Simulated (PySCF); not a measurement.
Substituent chemical shifts

Parent skeleton `[F:1][CH:2]([F:3])[SiH2:4][SiH2:5][SiH3:6]`; one hydrogen on atom 2 is replaced by X. Hydrogens on one atom are averaged.

In vacuum, fast rotation and ring inversion assumed for equivalent nuclei, one computed conformer, relativity neglected. Geometry from GFN2-xTB; NMR shieldings at PBE0/pcSseg-1/GIAO; PySCF.

Scale: ¹⁹F (σref 170.95) vs CFCl3; TMS for ¹³C (σref 186.93) and ²⁹Si (σref 349.16) and ¹H (σref 31.72) (reference shieldings calculated alike).

Parent (X = H): F1/F3 -141.2, C2 129.3, Si4 -72.6, Si5 -135.7, Si6 -110.2, H(Si4) 4.01, H(Si5) 3.48, H(Si6) 3.68 ppm. Effects are Δδ = δ(X) − δ(H), positive for deshielding.

Known members:
| X | F1/F3 | C2 | Si4 | Si5 | Si6 | H(Si4) | H(Si5) | H(Si6) |
| --- | --- | --- | --- | --- | --- | --- | --- | --- |
| SCH3 | +35.6 | +14.2 | +11.9 | +2.6 | -0.7 | +0.29 | -0.04 | -0.02 |
| CCl3 | +29.4 | +2.2 | +23.6 | +4.6 | -1.5 | +0.78 | +0.00 | +0.03 |
| Cl | +83.7 | +18.4 | +22.3 | +2.9 | -0.5 | +0.37 | -0.03 | +0.09 |
| OCH3 | +53.2 | +8.4 | +17.5 | +3.7 | -2.1 | +0.29 | -0.05 | -0.08 |
| CH=NH | +3.0 | +2.1 | +12.7 | +2.6 | +0.7 | -0.02 | +0.02 | +0.05 |

Four more derivatives gave (Δδ, ppm):
```
compound  F1/F3     C2    Si4   Si5   Si6  H(Si4)  H(Si5)  H(Si6)
       1  +76.4  +13.3   +5.6  +3.9  -2.0   +0.21   +0.00   +0.02
       2  +61.4   +7.1  +12.7  +2.8  -0.9   +0.30   -0.01   +0.01
       3  +30.4   -4.2  +21.3  +2.3  +0.7   +0.31   -0.01   +0.02
       4  +13.6   +3.9  +13.2  +6.3  +7.4   +0.04   +0.07   -0.14
```

Their substituents are CH=NMe, F, OCHF2, ethynyl. Which is which?

Results:

1: X = F (FC(F)(F)[SiH2][SiH2][SiH3]); 2: X = OCHF2 (FC(F)OC(F)(F)[SiH2][SiH2][SiH3]); 3: X = ethynyl (C#CC(F)(F)[SiH2][SiH2][SiH3]); 4: X = CH=NMe (C/N=C/C(F)(F)[SiH2][SiH2][SiH3]).

Unscaled 19F shifts against computed CFCl3 carry errors that often reach 10 to 50 ppm.

Timing: 10 timed runs behind this (PBE0/pcSseg-1 NMR shielding; inputs of 14 to 20 atoms) took 40 s to 2.4 min of wall time each (median 67 s), on one thread of Arm Neoverse N1. The hosts were shared with other jobs, which can slow a run.
